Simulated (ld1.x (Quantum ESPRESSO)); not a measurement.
## Building the PAW potential for Rb (Z = 37) (LDA (PZ), fully relativistic).

ld1.x (Quantum ESPRESSO) 7.5 was run on this input:

```
&input
   title='Rb', zed=37., rel=2, dft='PZ', iswitch=3,
   config='[Kr] 4d-2 4f-2 5s1 5p0', rel_dist='average',
   nld=7, rlderiv=3.10, eminld=-4.0, emaxld=5.0, deld=0.02
 /
 &inputp
   pseudotype=3, lpaw=.true., tm=.true., lloc=-1, rcloc=2.25,
   nlcc=.true., new_core_ps=.true., rcore=1.30,
   which_augfun='BESSEL', rmatch_augfun=1.30,
   file_pseudopw='Rb.UPF', file_wfcaegen='ae.wfc', file_wfcncgen='nc.wfc', file_beta='beta', file_chi='chi', file_wfcusgen='us.wfc'
 /
7
4S  1  0   2.00   0.00  1.90  2.10  0.0
5S  2  0   1.00   0.00  1.90  2.10  0.0
4P  2  1   6.00   0.00  2.35  2.65  0.0
5P  3  1   0.00   0.00  2.35  2.65  0.0
4D  3  2  -2.00   0.50  2.60  2.85  0.0
4F  4  3  -2.00   0.20  1.80  2.35  0.0
4F  4  3  -2.00   0.50  1.80  2.35  0.0
 &test
   configts(1)='4s2 4p6 5s1 5p0'
 /
```

Command:

```bash
ld1.x < Rb.in > Rb.out
```

Output (shortened: banner, matrices, multipoles, cross overlaps and the repeated all-electron block are left out):

```
Program LD1 v.7.5

     !!!!!!!!!!!!!!!!!!! WARNING !!!!!!!!!!!!!!!!!!!!!!!
     Message from routine ld1_readin:
     US requires at least two energies per channel 4D
     !!!!!!!!!!!!!!!!!!!!!!!!!!!!!!!!!!!!!!!!!!!!!!!!!!!

     !!!!!!!!!!!!!!!!!!! WARNING !!!!!!!!!!!!!!!!!!!!!!!
     Message from routine ld1_readin:
     US requires at least two energies per channel 4D
     !!!!!!!!!!!!!!!!!!!!!!!!!!!!!!!!!!!!!!!!!!!!!!!!!!!
     --------------------------- All-electron run ----------------------------

     Rb
     dirac relativistic calculation

     atomic number is 37.00
     dft =PZ   lsd =0 sic =0 latt =0  beta=0.20 tr2=1.0E-14
     Exchange-correlation= PZ
                           (   1   1   0   0   0   0   0)
     mesh =1219 r(mesh) = 100.89517 a.u. xmin = -7.00 dx = 0.01250
     1 Ry =  13.60569312 eV, c = 137.03599908

     n l j   nl                  e(Ry)          e(Ha)          e(eV)
     Spin orbit split results
     1 0 0.5 1S 1( 2.00)     -1102.7973      -551.3987    -15004.3221
     2 0 0.5 2S 1( 2.00)      -147.3218       -73.6609     -2004.4146
     2 1 0.5 2P 1( 2.00)      -133.7347       -66.8673     -1819.5530
     2 1 1.5 2P 1( 4.00)      -129.2755       -64.6378     -1758.8835
     3 0 0.5 3S 1( 2.00)       -21.8187       -10.9094      -296.8588
     3 1 0.5 3P 1( 2.00)       -16.9498        -8.4749      -230.6134
     3 1 1.5 3P 1( 4.00)       -16.2783        -8.1391      -221.4769
     4 0 0.5 4S 1( 2.00)        -2.3485        -1.1743       -31.9535
     4 1 0.5 4P 1( 2.00)        -1.2227        -0.6114       -16.6360
     4 1 1.5 4P 1( 4.00)        -1.1568        -0.5784       -15.7387
     3 2 1.5 3D 1( 4.00)        -7.7235        -3.8618      -105.0842
     3 2 2.5 3D 1( 6.00)        -7.6095        -3.8047      -103.5321
     5 0 0.5 5S 1( 1.00)        -0.1738        -0.0869        -2.3653
     5 1 0.5 5P 1( 0.00)        -0.0594        -0.0297        -0.8080
     5 1 1.5 5P 1( 0.00)        -0.0569        -0.0284        -0.7737
     Averaged results
     1 0     1S 1( 2.00)     -1102.7973      -551.3987    -15004.3221
     2 0     2S 1( 2.00)      -147.3218       -73.6609     -2004.4146
     2 1     2P 1( 6.00)      -130.7619       -65.3810     -1779.1066
     3 0     3S 1( 2.00)       -21.8187       -10.9094      -296.8588
     3 1     3P 1( 6.00)       -16.5021        -8.2510      -224.5224
     4 0     4S 1( 2.00)        -2.3485        -1.1743       -31.9535
     4 1     4P 1( 6.00)        -1.1788        -0.5894       -16.0378
     3 2     3D 1(10.00)        -7.6551        -3.8276      -104.1530
     5 0     5S 1( 1.00)        -0.1738        -0.0869        -2.3653
     5 1     5P 1( 0.00)        -0.0577        -0.0289        -0.7852

     final scf error:  5.6E-15 reached in  29 iterations

     Etot =   -5955.800040 Ry,   -2977.900020 Ha,  -81032.787645 eV

     Ekin =    6123.486633 Ry,    3061.743316 Ha,   83314.279967 eV
     Encl =  -14387.955149 Ry,   -7193.977574 Ha, -195758.102420 eV
     Eh   =    2503.052753 Ry,    1251.526377 Ha,   34055.767632 eV
     Exc  =    -194.384277 Ry,     -97.192139 Ha,   -2644.732823 eV

     normalization and overlap integrals

     s(1S/1S) =  1.000000  <r> =   0.0403  <r2> =    0.0022  r(max) =   0.0264
     s(2S/2S) =  1.000000  <r> =   0.1778  <r2> =    0.0373  r(max) =   0.1498
     s(2P/2P) =  1.000000  <r> =   0.1524  <r2> =    0.0285  r(max) =   0.1181
     s(2P/2P) =  1.000000  <r> =   0.1565  <r2> =    0.0299  r(max) =   0.1211
     s(3S/3S) =  1.000000  <r> =   0.5115  <r2> =    0.3008  r(max) =   0.4500
     s(3P/3P) =  1.000000  <r> =   0.5123  <r2> =    0.3071  r(max) =   0.4389
     s(3P/3P) =  1.000000  <r> =   0.5229  <r2> =    0.3198  r(max) =   0.4500
     s(4S/4S) =  1.000000  <r> =   1.4532  <r2> =    2.4131  r(max) =   1.2543
     s(4P/4P) =  1.000000  <r> =   1.7015  <r2> =    3.3703  r(max) =   1.4037
     s(4P/4P) =  1.000000  <r> =   1.7420  <r2> =    3.5348  r(max) =   1.4392
     s(3D/3D) =  1.000000  <r> =   0.5235  <r2> =    0.3361  r(max) =   0.3922
     s(3D/3D) =  1.000000  <r> =   0.5273  <r2> =    0.3409  r(max) =   0.3922
     s(5S/5S) =  1.000000  <r> =   5.1153  <r2> =   30.0874  r(max) =   4.2168
     s(5P/5P) =  1.000000  <r> =   7.2785  <r2> =   61.2196  r(max) =   6.0592
     s(5P/5P) =  1.000000  <r> =   7.4085  <r2> =   63.3878  r(max) =   6.1354

     ------------------------ End of All-electron run ------------------------

     --------------------- Generating PAW atomic setup --------------------

      Generating local potential from pseudized AE potential:
      Matching radius rcloc =   2.2500

      Local pseudo, rcloc= 2.257 Estimated cut-off energy=     4.86 Ry

      Computing core charge for nlcc:

       r > 1.30 : true rho core
      Core charge pseudized with two Bessel functions
      Integrated core pseudo-charge :   4.18

     Fully relativistic calculation: |psi|^2

     Wfc 4S LC norm =  0.99984219 SC norm =  0.00015772 missing  0.00000009
     Speed at rcutus      0.433 a.u.,  v/c =  0.003157,  (v/c)^2 = -0.00000997

     Wfc 5S LC norm =  0.99998696 SC norm =  0.00001187 missing  0.00000117
     Speed at rcutus      0.156 a.u.,  v/c =  0.001140,  (v/c)^2 =  0.00000130

     Wfc 4P LC norm =  0.99988297 SC norm =  0.00011691 missing  0.00000012
     Speed at rcutus      0.202 a.u.,  v/c =  0.001477,  (v/c)^2 = -0.00000218

     Wfc 4P LC norm =  0.99988783 SC norm =  0.00011163 missing  0.00000054
     Speed at rcutus      0.179 a.u.,  v/c =  0.001305,  (v/c)^2 = -0.00000170

     Wfc 5P LC norm =  0.99999384 SC norm =  0.00000544 missing  0.00000073
     Speed at rcutus      0.093 a.u.,  v/c =  0.000679,  (v/c)^2 =  0.00000046

     Wfc 5P LC norm =  0.99999401 SC norm =  0.00000460 missing  0.00000139
     Speed at rcutus      0.080 a.u.,  v/c =  0.000585,  (v/c)^2 =  0.00000034
      Wfc-us  4S rcutus= 2.094  Estimated cut-off energy=    12.00 Ry
      Wfc-us  5S rcutus= 2.094  Estimated cut-off energy=    23.11 Ry
      Wfc-us  4P rcutus= 2.622  Estimated cut-off energy=    12.17 Ry
      Wfc-us  4P rcutus= 2.622  Estimated cut-off energy=    12.12 Ry
      Wfc-us  5P rcutus= 2.622  Estimated cut-off energy=    22.24 Ry
      Wfc-us  5P rcutus= 2.622  Estimated cut-off energy=    21.90 Ry
      Wfc-us  4D rcutus= 2.827  Estimated cut-off energy=    15.02 Ry
      Wfc-us  4D rcutus= 2.827  Estimated cut-off energy=    14.99 Ry
      Wfc-us  4F rcutus= 2.373  Estimated cut-off energy=    24.95 Ry
      Wfc-us  4F rcutus= 2.373  Estimated cut-off energy=    24.95 Ry
      Wfc-us  4F rcutus= 2.373  Estimated cut-off energy=    25.20 Ry
      Wfc-us  4F rcutus= 2.373  Estimated cut-off energy=    25.20 Ry

     Required augmentation: BESSEL   radius:    1.300000
     Suggested rho cutoff for augmentation:  91.17 Ry

     Estimated PAW energy = -232.872535 Ryd

     ------------------- End of pseudopotential generation -------------------

     Computing logarithmic derivative in   3.10450
     Computing logarithmic derivative in   3.10450
     Computing the partial wave expansion
     R is outside the sphere for l=    0 j= 0.50
     R is outside the sphere for l=    0 j= 0.50
     R is outside the sphere for l=    1 j= 0.50
     R is outside the sphere for l=    1 j= 0.50
     R is outside the sphere for l=    1 j= 1.50
     R is outside the sphere for l=    1 j= 1.50
     R is outside the sphere for l=    2 j= 1.50
     R is outside the sphere for l=    2 j= 2.50
     R is outside the sphere for l=    3 j= 2.50
     R is outside the sphere for l=    3 j= 2.50
     R is outside the sphere for l=    3 j= 3.50
     R is outside the sphere for l=    3 j= 3.50

     ---------------------- Testing the pseudopotential ----------------------

     Rb
     dirac relativistic calculation

     atomic number is 37.00   valence charge is  9.00
     dft = SLA  PZ   NOGX NOGC   lsd =0 sic =0 latt =0  beta=0.20 tr2=1.0E-14
     mesh =1219 r(mesh) = 100.89517 xmin = -7.00 dx = 0.01250

     n l  j  nl             e AE (Ry)       e PS (Ry)    De AE-PS (Ry)
     1 0 0.5 4S   1( 2.00)       -2.34854       -2.34854       -0.00000
     2 1 0.5 4P   1( 2.00)       -1.22272       -1.22272       -0.00000
     2 1 1.5 4P   1( 4.00)       -1.15677       -1.15677       -0.00000
     2 0 0.5 5S   1( 1.00)       -0.17385       -0.17385       -0.00000
     3 1 0.5 5P   1( 0.00)       -0.05939       -0.05939       -0.00000
     3 1 1.5 5P   1( 0.00)       -0.05687       -0.05687        0.00000

     eps = 5.5E-15  iter =  6

     Etot =   -5955.800040 Ry,   -2977.900020 Ha,  -81032.787645 eV
     Etotps =  -232.872535 Ry,    -116.436268 Ha,   -3168.392252 eV

     Ekin =      77.227641 Ry,      38.613821 Ha,    1050.735586 eV
     Encl =    -154.409234 Ry,     -77.204617 Ha,   -2100.844657 eV
     Ehrt =      38.693359 Ry,      19.346680 Ha,     526.449975 eV
     Ecxc =    -194.384302 Ry,     -97.192151 Ha,   -2644.733155 eV
     (Ecc =      -6.380838 Ry,      -3.190419 Ha,     -86.815724 eV)

     ---------------------- End of pseudopotential test ----------------------
```

Generation and configuration tests took about 3.8 s on one core of a shared server CPU.

Transferability test of the new file with ld1.x, input:

```
&input
   title='Rb', zed=37., rel=2, dft='PZ', iswitch=2,
   config='[Kr] 4d-2 4f-2 5s1 5p0', rel_dist='average'
 /
 &test
   file_pseudo='Rb.UPF', nconf=6,
   configts(1)='4s2 4p6 5s1 5p0',
   configts(2)='4s2 4p6 5s0 5p0',
   configts(3)='4s2 4p6 5s0.5 5p0',
   configts(4)='4s2 4p6 5s0 5p1',
   configts(5)='4s2 4p5 5s1 5p0',
   configts(6)='4s1 4p6 5s1 5p0'
 /
```

```bash
ld1.x < Rb.test.in > Rb.test.out
```

Pseudopotential blocks of its output, shortened (energy terms left out):

```
     ---------------------- Testing the pseudopotential ----------------------

     n l  j  nl             e AE (Ry)       e PS (Ry)    De AE-PS (Ry)
     1 0 0.5 4S   1( 2.00)       -2.34854       -2.34854       -0.00000
     2 1 0.5 4P   1( 2.00)       -1.22272       -1.22272       -0.00000
     2 1 1.5 4P   1( 4.00)       -1.15677       -1.15677       -0.00000
     2 0 0.5 5S   1( 1.00)       -0.17385       -0.17385       -0.00000
     3 1 0.5 5P   1( 0.00)       -0.05939       -0.05939       -0.00000
     3 1 1.5 5P   1( 0.00)       -0.05687       -0.05687        0.00000

     eps = 5.5E-15  iter =  6

     Etot =   -5955.800040 Ry,   -2977.900020 Ha,  -81032.787644 eV
     Etotps =  -232.872535 Ry,    -116.436268 Ha,   -3168.392251 eV

     ---------------------- End of pseudopotential test ----------------------

          ---------------------- Testing the pseudopotential ----------------------

     n l  j  nl             e AE (Ry)       e PS (Ry)    De AE-PS (Ry)
     1 0 0.5 4S   1( 2.00)       -2.77614       -2.77548       -0.00066
     2 1 0.5 4P   1( 2.00)       -1.64662       -1.64711        0.00049
     2 1 1.5 4P   1( 4.00)       -1.57993       -1.58032        0.00039
     2 0 0.5 5S   1( 0.00)       -0.44246       -0.44239       -0.00007
     3 1 0.5 5P   1( 0.00)       -0.26146       -0.27024        0.00878  !
     3 1 1.5 5P   1( 0.00)       -0.25534       -0.25622        0.00087

     eps = 2.1E-15  iter = 16

     Etot =   -5955.485686 Ry,   -2977.742843 Ha,  -81028.510644 eV
     Etotps =  -232.558198 Ry,    -116.279099 Ha,   -3164.115479 eV
     dEtot_ae =       0.314354 Ry
     dEtot_ps =       0.314337 Ry,   Delta E=       0.000017 Ry

     ---------------------- End of pseudopotential test ----------------------

          ---------------------- Testing the pseudopotential ----------------------

     n l  j  nl             e AE (Ry)       e PS (Ry)    De AE-PS (Ry)
     1 0 0.5 4S   1( 2.00)       -2.54863       -2.54838       -0.00025
     2 1 0.5 4P   1( 2.00)       -1.42148       -1.42170        0.00021
     2 1 1.5 4P   1( 4.00)       -1.35527       -1.35544        0.00018
     2 0 0.5 5S   1( 0.50)       -0.31541       -0.31540       -0.00001
     3 1 0.5 5P   1( 0.00)       -0.17331       -0.17464        0.00132
     3 1 1.5 5P   1( 0.00)       -0.16932       -0.16938        0.00006

     eps = 9.0E-15  iter = 16

     Etot =   -5955.678105 Ry,   -2977.839052 Ha,  -81031.128635 eV
     Etotps =  -232.750601 Ry,    -116.375301 Ha,   -3166.733252 eV
     dEtot_ae =       0.121935 Ry
     dEtot_ps =       0.121934 Ry,   Delta E=       0.000001 Ry

     ---------------------- End of pseudopotential test ----------------------

          ---------------------- Testing the pseudopotential ----------------------

     n l  j  nl             e AE (Ry)       e PS (Ry)    De AE-PS (Ry)
     1 0 0.5 4S   1( 2.00)       -2.45633       -2.45232       -0.00402
     2 1 0.5 4P   1( 2.00)       -1.32838       -1.32374       -0.00463
     2 1 1.5 4P   1( 4.00)       -1.26201       -1.25757       -0.00444
     2 0 0.5 5S   1( 0.00)       -0.22394       -0.22295       -0.00099
     3 1 0.5 5P   1( 0.33)       -0.10256       -0.10266        0.00010
     3 1 1.5 5P   1( 0.67)       -0.09982       -0.09937       -0.00045

     eps = 3.7E-16  iter = 18

     Etot =   -5955.680990 Ry,   -2977.840495 Ha,  -81031.167887 eV
     Etotps =  -232.753750 Ry,    -116.376875 Ha,   -3166.776095 eV
     dEtot_ae =       0.119050 Ry
     dEtot_ps =       0.118785 Ry,   Delta E=       0.000265 Ry

     ---------------------- End of pseudopotential test ----------------------

          ---------------------- Testing the pseudopotential ----------------------

     n l  j  nl             e AE (Ry)       e PS (Ry)    De AE-PS (Ry)
     1 0 0.5 4S   1( 2.00)       -3.17884       -3.19176        0.01292  !
     2 1 0.5 4P   1( 1.67)       -2.01368       -2.01663        0.00295
     2 1 1.5 4P   1( 3.33)       -1.94131       -1.94380        0.00249
     2 0 0.5 5S   1( 1.00)       -0.60967       -0.60994        0.00027
     3 1 0.5 5P   1( 0.00)       -0.40365       -0.47741        0.07376  !
     3 1 1.5 5P   1( 0.00)       -0.39577       -0.40834        0.01257  !

     eps = 3.7E-15  iter = 25

     Etot =   -5954.238246 Ry,   -2977.119123 Ha,  -81011.538351 eV
     Etotps =  -231.310334 Ry,    -115.655167 Ha,   -3147.137421 eV
     dEtot_ae =       1.561794 Ry
     dEtot_ps =       1.562201 Ry,   Delta E=      -0.000407 Ry

     ---------------------- End of pseudopotential test ----------------------
```

The test run then stopped with an error in normalize: “negative norm?”.
